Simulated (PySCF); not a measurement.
Two species compared at the same levels of theory.

First species: C₅H₈F₂S₂Si.
Z-matrix (Å and degrees, GFN2-xTB geometry), rows numbered from 1:
```
F 
C   1  1.3408
C   2  1.3219  1  121.38
C   3  1.4967  2  120.97  1  -179.97
F   4  1.3702  3  112.27  2    -1.84
Si  3  1.8813  2  120.62  1    -0.94
S   6  2.1475  3  109.50  2   129.10
C   7  1.8245  6   93.85  3   139.24
C   8  1.5095  7  110.66  6   -48.66
S   9  1.8301  8  111.53  7    59.84
H   2  1.0809  1  112.21  3   179.88
H   4  1.0970  3  110.56  2  -121.18
H   4  1.0973  3  110.63  2   117.36
H   6  1.4520  3  114.29  2     3.59
H   8  1.0897  7  108.17  6    73.59
H   8  1.0894  7  106.33  6  -168.95
H   9  1.0901  8  111.04  7   -60.51
H   9  1.0893  8  110.81  7   177.76
```

Second species: C5H13N3Si.
InChI=1S/C5H13N3Si/c1-3-5(4-6)9(7)8-2/h5,8-9H,3,7H2,1-2H3/t5-,9-/m0/s1

Levels: PBE0/pcSseg-1 for HOMO energy, LUMO energy and HOMO–LUMO gap. Geometries: GFN2-xTB. Each species is one conformer at its optimised geometry, gas phase, non-relativistic unless stated; the electronic structure was computed with PySCF and density fitting.

The conformers computed, where there is a choice (atom-mapped SMILES and torsion angles):
- `[CH3:1][CH2:2][C@@H:3]([C:4]#[N:5])[Si@@H:6]([NH2:7])[NH:8][CH3:9]`: C1–C2–C3–C4 62°, C2–C3–Si6–N7 -67°, C3–Si6–N8–C9 173°, H–N7–Si6–C3 -45°, H–N7–Si6–C3 175°

The conformers of `F/C=C(/CF)[SiH]1SCCS1` aren't listed.

Values for the first species:

* HOMO energy: -7.19 eV
* LUMO energy: -0.82 eV
* HOMO–LUMO gap: 6.37 eV

(1) Estimate the same properties for the second species, and the change in each.

Results:

(1) 
```
     property     first    second  second less first
  HOMO energy  -7.19 eV  -7.05 eV           +0.14 eV
  LUMO energy  -0.82 eV   0.60 eV           +1.42 eV
HOMO–LUMO gap   6.37 eV   7.65 eV           +1.28 eV
```

Of two timed runs behind this (PBE0/pcSseg-1 NMR shielding; inputs of 18 to 22 atoms), the shorter took 51 s of wall time and the longer 91 s, on one thread of Arm Neoverse N1 or Arm Neoverse V2. The hosts were shared, so the times are rough.
